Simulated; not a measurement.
The numbers below are computed, except where a source is named.
How relativity changes the ionisation of the astatine ion At+ ([Hg] 6p4) to At2+ ([Hg] 6p3). Spin-unpolarised spherical Kohn-Sham, BLYP, point nucleus unless stated (finite: rms radius 5.5391 fm), a radial shooting solver on a logarithmic mesh with Libxc functionals. A level marked "c x" has the speed of light scaled by that factor and shares open shells by 2j + 1; other Dirac levels either fill j = l - 1/2 first or share by 2j + 1.

| level | E(At+) (hartree) | E(At2+) (hartree) | IE (eV) | HOMO | <r> HOMO (bohr) |
|---|---|---|---|---|---|
| non-rel. | -21271.1674 | -21270.4905 | 18.421 | 6p | 2.543 |
| scalar-rel. | -22868.6687 | -22867.9863 | 18.570 | 6p | 2.485 |
| scalar-rel., finite nucleus | -22860.6735 | -22859.9909 | 18.573 | 6p | 2.485 |
| Dirac, 2j+1 shares | -22928.3981 | -22927.7070 | 18.807 | 6p3/2 | 2.579 |
| Dirac, low j first | -22928.4798 | -22927.8443 | 17.294 | 6p3/2 | 2.594 |
| Dirac, 2j+1 shares, finite nucleus | -22920.2851 | -22919.5939 | 18.809 | 6p3/2 | 2.579 |
| Dirac, c x 1.25 | -22245.3816 | -22244.6975 | 18.616 | 6p3/2 | 2.562 |
| Dirac, c x 5 | -21325.2521 | -21324.5748 | 18.430 | 6p3/2 | 2.544 |
| Dirac, c x 10 | -21284.6166 | -21283.9395 | 18.423 | 6p3/2 | 2.544 |

NIST Atomic Spectra Database: 17.88 eV (semi-empirical). The relativistic part of the total energy of At+ is -1649 hartree (Dirac, 2j+1 shares, finite nucleus), 7.8 % of the non-relativistic value. Spin polarisation and multiplet splitting of open shells are left out at every level.

Beside tabulated values, note that relativity, absent from the non-relativistic runs, is large for the heavy elements, and spin-unpolarised runs miss the spin-polarisation part of the exchange energy of open shells, and scalar-relativistic runs lack spin-orbit coupling.

Timing: 18 timed runs behind this needed 0.17 to 0.26 s of wall time each (median 0.24 s), on one thread (processor not recorded).
